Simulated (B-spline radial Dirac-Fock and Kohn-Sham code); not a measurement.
# Satellites and hypersatellites of the K lines of Cm⁺

System: curium as Cm⁺, [Rn] 5f7 7s2.

Model: Dirac-Fock (average of configuration) total-energy differences with a finite nucleus, the Breit interaction including its frequency dependence, and self-energy and vacuum-polarisation corrections. Program: a radial B-spline solver. Each two-hole energy is an average over J within one jj subconfiguration, not an observable level; in light atoms, where LS coupling holds, the j-resolved values are not observed lines, and for a K spectator the Kα1 hypersatellite is nearly forbidden. Correlation and solid-state effects are left out.

Lines without a spectator: Kα2 (K-L2) 104577.4 eV, Kα1 (K-L3) 109259.8 eV, Kβ3 (K-M2) 122282.7 eV, Kβ1 (K-M3) 123382.7 eV. Shifts in eV with one spectator hole (a dash: not computed, or left out as unreliable):

```
spectator hole      Kα2      Kα1      Kβ3      Kβ1
        K (1s)  +1515.5  +1726.3  +1992.4  +2043.4
    L2 (2p1/2)   +219.7   +325.4        –   +547.9
    L3 (2p3/2)   +114.6   +144.9   +323.1        –
    M2 (3p1/2)        –    +57.0    +94.0   +113.2
    M3 (3p3/2)   +19.95        –    +62.2    +66.4
    M4 (3d3/2)    +5.45    +3.53        –        –
    M5 (3d5/2)    -1.07    +5.12        –        –
```
